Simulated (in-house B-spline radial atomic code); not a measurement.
Fr⁴⁺. Computed with a B-spline radial atomic code. Model: all-electron spherical atom, spin shells full or empty, radial basis limit, no spin-orbit coupling, Breit or QED, empty-state partial waves extrapolated as (l+1/2)^-4, RPA, G0W0 and static COHSEX of the highest shell as one setting changes (uncorrelated shells keep exact exchange).

Without the two-electron picture change, core correlation of heavy ions comes too large.

Given: element Fr; charge 4; filled core Xe; hamiltonian one-electron scalar X2C; mean-field start LDA VWN5; highest l of empty states 9; nuclear rms radius 5.6951 fm; highest mean-field shell 6p up.

Shell: 4f 7 7, 5d 5 5, 6s 1 1, 6p 3 0 (electrons up and down).

```json
{"lowest nl shells left uncorrelated": "0", "RPA correlation energy (hartree)": "-7.5579", "G0W0 level (eV)": "-54.506", "G0W0 minus most complete (meV)": "0", "COHSEX level (eV)": "-56.556", "linearised minus solved G0W0 (meV)": "-18.7"}
{"lowest nl shells left uncorrelated": "1", "RPA correlation energy (hartree)": "-7.2922", "G0W0 level (eV)": "-54.506", "G0W0 minus most complete (meV)": "0.2", "COHSEX level (eV)": "-56.556", "linearised minus solved G0W0 (meV)": "-18.7"}
{"lowest nl shells left uncorrelated": "2", "RPA correlation energy (hartree)": "-7.0714", "G0W0 level (eV)": "-54.506", "G0W0 minus most complete (meV)": "0.3", "COHSEX level (eV)": "-56.556", "linearised minus solved G0W0 (meV)": "-18.7"}
{"lowest nl shells left uncorrelated": "3", "RPA correlation energy (hartree)": "-6.4345", "G0W0 level (eV)": "-54.506", "G0W0 minus most complete (meV)": "0.9", "COHSEX level (eV)": "-56.554", "linearised minus solved G0W0 (meV)": "-18.7"}
{"lowest nl shells left uncorrelated": "4", "RPA correlation energy (hartree)": "-6.2312", "G0W0 level (eV)": "-54.506", "G0W0 minus most complete (meV)": "0.6", "COHSEX level (eV)": "-56.555", "linearised minus solved G0W0 (meV)": "-18.7"}
{"lowest nl shells left uncorrelated": "5", "RPA correlation energy (hartree)": "-5.5986", "G0W0 level (eV)": "-54.509", "G0W0 minus most complete (meV)": "-2.7", "COHSEX level (eV)": "-56.563", "linearised minus solved G0W0 (meV)": "-18.7"}
{"lowest nl shells left uncorrelated": "6", "RPA correlation energy (hartree)": "-4.5395", "G0W0 level (eV)": "-54.502", "G0W0 minus most complete (meV)": "4.1", "COHSEX level (eV)": "-56.547", "linearised minus solved G0W0 (meV)": "-18.7"}
{"lowest nl shells left uncorrelated": "7", "RPA correlation energy (hartree)": "-4.3507", "G0W0 level (eV)": "-54.506", "G0W0 minus most complete (meV)": "0.4", "COHSEX level (eV)": "-56.554", "linearised minus solved G0W0 (meV)": "-18.7"}
{"lowest nl shells left uncorrelated": "8", "RPA correlation energy (hartree)": "?", "G0W0 level (eV)": "?", "G0W0 minus most complete (meV)": "?", "COHSEX level (eV)": "?", "linearised minus solved G0W0 (meV)": "?"}
{"lowest nl shells left uncorrelated": "9", "RPA correlation energy (hartree)": "?", "G0W0 level (eV)": "?", "G0W0 minus most complete (meV)": "?", "COHSEX level (eV)": "?", "linearised minus solved G0W0 (meV)": "?"}
{"lowest nl shells left uncorrelated": "10", "RPA correlation energy (hartree)": "-1.3964", "G0W0 level (eV)": "-54.424", "G0W0 minus most complete (meV)": "82.2", "COHSEX level (eV)": "-56.41", "linearised minus solved G0W0 (meV)": "-18.1"}
{"lowest nl shells left uncorrelated": "11", "RPA correlation energy (hartree)": "-1.263", "G0W0 level (eV)": "-54.426", "G0W0 minus most complete (meV)": "80.1", "COHSEX level (eV)": "-56.417", "linearised minus solved G0W0 (meV)": "-18.1"}
{"lowest nl shells left uncorrelated": "12", "RPA correlation energy (hartree)": "-0.85501", "G0W0 level (eV)": "-54.419", "G0W0 minus most complete (meV)": "87.3", "COHSEX level (eV)": "-56.403", "linearised minus solved G0W0 (meV)": "-18.3"}
{"lowest nl shells left uncorrelated": "13", "RPA correlation energy (hartree)": "-0.15488", "G0W0 level (eV)": "-54.064", "G0W0 minus most complete (meV)": "442.3", "COHSEX level (eV)": "-55.733", "linearised minus solved G0W0 (meV)": "-17.2"}
{"lowest nl shells left uncorrelated": "14", "RPA correlation energy (hartree)": "-0.060185", "G0W0 level (eV)": "-54.151", "G0W0 minus most complete (meV)": "355.3", "COHSEX level (eV)": "-55.516", "linearised minus solved G0W0 (meV)": "-15.4"}
```

Q: What follows for lowest nl shells left uncorrelated = 9?

A: RPA correlation energy -2.7999 hartree; G0W0 level -54.508 eV; G0W0 minus most complete -1.9 meV; COHSEX level -56.569 eV; linearised minus solved G0W0 -18.7 meV.

Q: What follows for lowest nl shells left uncorrelated = 8?

A: RPA correlation energy -3.7794 hartree; G0W0 level -54.53 eV; G0W0 minus most complete -23.2 meV; COHSEX level -56.606 eV; linearised minus solved G0W0 -18.9 meV.

Run times: 15 timed runs behind this took 1.9 to 15 s of wall time each (median 8.1 s), on one thread of Arm Neoverse N1. The hosts were shared, so the times are rough.
